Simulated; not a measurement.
The structure below was handed to an optimiser as a first guess. C5H11Si (intended: SMILES C=[C][Si](C)(C)C), torsions set: C1-C2-Si3-C4 = 180 deg, C4-Si3-C5-H12 = -60 deg.

```xyz
17

C      2.1594     1.8893    -0.3189
C      1.0436     1.2597    -0.1548
Si    -0.1942    -0.0828     0.0446
C     -1.9097     0.7229     0.2491
C     -0.1534    -1.1698    -1.5236
C      0.1764    -1.1984     1.5602
H      2.2225     2.9734    -0.3489
H      3.1231     1.3956    -0.4451
H     -2.6670    -0.0169     0.4910
H     -2.2191     1.2241    -0.6624
H     -1.9060     1.4613     1.0442
H     -0.8940    -1.9619    -1.4731
H     -0.3632    -0.5815    -2.4118
H      0.8183    -1.6354    -1.6600
H      0.3502    -0.6044     2.4522
H     -0.6493    -1.8733     1.7684
H      1.0626    -1.8021     1.3888
```
Charge 0, spin multiplicity 2.

**Question.** Does this structure survive relaxation with PBE-D3(BJ)/def2-TZVP, unrestricted, and what comes out?

**Answer.** After 28 energy evaluations the energy has fallen by 2.35 kcal/mol and the intended bonds are there. The end point (Cs): minimum. The set torsions now read 0, -59°.

Final geometry:
Bond lengths (Å): C1–C2 1.310, C1–H7 1.103, C1–H8 1.101, C2–Si3 1.832, Si3–C4 1.890, Si3–C5 1.883, Si3–C6 1.883, C4–H9 1.101, C4–H10 1.099, C4–H11 1.099, C5–H12 1.101, C5–H13 1.099, C5–H14 1.099, C6–H15 1.099, C6–H16 1.101, C6–H17 1.099; angles (°): C2–C1–H7 122.5, C2–C1–H8 122.9, H7–C1–H8 114.6, C1–C2–Si3 163.6, C2–Si3–C4 110.4, C2–Si3–C5 108.3, C2–Si3–C6 108.3, C4–Si3–C5 109.6, C4–Si3–C6 109.6, C5–Si3–C6 110.7, Si3–C4–H9 110.3, Si3–C4–H10 111.1, Si3–C4–H11 111.1, H9–C4–H10 108.1, H9–C4–H11 108.1, H10–C4–H11 108.1, Si3–C5–H12 110.4, Si3–C5–H13 111.0, Si3–C5–H14 111.1, H12–C5–H13 108.0, H12–C5–H14 108.2, H13–C5–H14 108.0, Si3–C6–H15 111.0, Si3–C6–H16 110.4, Si3–C6–H17 111.1, H15–C6–H16 108.0, H15–C6–H17 108.0, H16–C6–H17 108.2.

At the end point <S²> = 0.76. Bonds are judged by distance (1.2 times the sum of covalent radii, 1.32 for bridging hydrogen, 1.5 where pieces are held stiffly; atoms across a flat four-ring of two O, N, S or halogen bridges, and doubly bridged s-block atoms, are not joined).
